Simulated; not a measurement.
`C[NH][Ti]([NH]C)([NH]C)[NH]C`, 25 atoms. The species carries charge 0 and has multiplicity 1. Correlated methods include outer-core shells of Ti, which these sets cover unevenly. Scalar relativity is left out up to krypton. Hardware: A = 4 threads of an AMD EPYC 7R13 on a shared host and a share of an NVIDIA H100 80 GB; B = 4 threads of an AMD EPYC 7R13 on a shared host. Correlated methods freeze the cores.

Task: Give the basis size and wall time and peak host memory of each of these runs. RHF-CCSD(T)/def2-TZVPP energy [A]; RKS PBE0-D4/def2-TZVP relaxation (6 steps) [A]; RKS ωB97M-V/def2-SVP energy [B]; RKS PBE0-D4/def2-QZVPP energy [A]; RKS PBE0-D4/def2-SVP energy [B]; RKS PBE-D4/def2-TZVPP energy and forces [A]; direct RPA on PBE orbitals/def2-TZVPP energy [A]; RHF-MP2/def2-QZVPP energy [A]; RKS r2SCAN0-D4/def2-TZVPP energy [A]; RHF-CCSD(T)/def2-SVP energy [A]; RKS revPBE-D4/def2-TZVPP energy [A]; RKS ωB97M-V/def2-QZVPP energy [A]. (Estimate.)

Result: Computed: Other jobs shared the machine, so times are rough.

```json
{"level": "RKS revPBE-D4/def2-TZVPP", "job": "energy [A]", "functions": "536", "wall time": "2.4 s", "peak host memory (GiB)": "1.1"}
{"level": "RKS PBE-D4/def2-TZVPP", "job": "energy and forces [A]", "functions": "536", "wall time": "3 s", "peak host memory (GiB)": "1.1"}
{"level": "RKS PBE0-D4/def2-QZVPP", "job": "energy [A]", "functions": "1029", "wall time": "3.7 s", "peak host memory (GiB)": "1.6"}
{"level": "direct RPA on PBE orbitals/def2-TZVPP", "job": "energy [A]", "functions": "536", "wall time": "4.1 s", "peak host memory (GiB)": "3"}
{"level": "RKS r2SCAN0-D4/def2-TZVPP", "job": "energy [A]", "functions": "536", "wall time": "4.3 s", "peak host memory (GiB)": "1.3"}
{"level": "RHF-CCSD(T)/def2-SVP", "job": "energy [A]", "functions": "223", "wall time": "4.6 s", "peak host memory (GiB)": "1.3"}
{"level": "RKS PBE0-D4/def2-SVP", "job": "energy [B]", "functions": "223", "wall time": "5 s", "peak host memory (GiB)": "1.3"}
{"level": "RHF-MP2/def2-QZVPP", "job": "energy [A]", "functions": "1029", "wall time": "8 s", "peak host memory (GiB)": "1.8"}
{"level": "RKS ωB97M-V/def2-QZVPP", "job": "energy [A]", "functions": "1029", "wall time": "8.1 s", "peak host memory (GiB)": "1.8"}
{"level": "RKS PBE0-D4/def2-TZVP", "job": "relaxation (6 steps) [A]", "functions": "389", "wall time": "13 s", "peak host memory (GiB)": "1.1"}
{"level": "RKS ωB97M-V/def2-SVP", "job": "energy [B]", "functions": "223", "wall time": "17 s", "peak host memory (GiB)": "1.4"}
{"level": "RHF-CCSD(T)/def2-TZVPP", "job": "energy [A]", "functions": "536", "wall time": "100 s", "peak host memory (GiB)": "2.8"}
```
